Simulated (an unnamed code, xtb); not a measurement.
A geometry optimisation of CHBrFSn− with r2SCAN-D4/def2-SVPD

The starting geometry of this gas-phase singlet has its atoms placed at random.

```yaml
atoms:
  - { symbol: C, position_ang: [0.0512, 1.1646, 1.0540] }
  - { symbol: Br, position_ang: [1.2797, -1.5066, 0.0140] }
  - { symbol: F, position_ang: [1.7698, -0.2576, -0.8369] }
  - { symbol: Sn, position_ang: [-0.7831, -0.7792, 1.3970] }
  - { symbol: H, position_ang: [-0.4400, -1.0013, -0.4269] }
```

**Question.** Guess where an optimisation with r2SCAN-D4/def2-SVPD ends from this start.

**Answer.** It ends as a structure given below by its coordinates. Contacts that open: Br2–F3 (1.59 → 3.78 Å), Br2–H5 (1.85 → 4.74 Å), Sn4–H5 (1.87 → 2.78 Å). Contacts that close: C1–F3 (2.92 → 1.38 Å), C1–H5 (2.67 → 1.11 Å).

The energy falls by 11.12 eV over 37 steps:

| step | E − E(last) (eV) |
| --- | --- |
| 1 | 11.121 |
| 5 | 7.193 |
| 9 | 3.277 |
| 13 | 2.376 |
| 17 | 2.284 |
| 21 | 1.705 |
| 25 | 0.907 |
| 29 | 0.064 |
| 33 | 0.006 |
| 37 | 0.000 |

Final geometry (Å):

```csv
atom,x (Å),y (Å),z (Å)
C,0.0108,0.2242,0.0056
Br,1.9113,-2.7624,0.8955
F,1.1877,0.6442,-0.5848
Sn,-0.4773,-1.4969,1.0284
H,-0.7549,1.0108,-0.1434
```

From the same start GFN2-xTB reaches the same bonding as this run.

From so rough a start the end depends on the optimiser's path, so another program may land elsewhere. The end wasn't checked by frequencies. Atoms past krypton carry core potentials, without spin–orbit terms. Run with the unnamed code, 110 s on 2 threads of Intel(R) Xeon(R) Platinum 8375C CPU @ 2.90GHz (Ice Lake), with other jobs on the host.
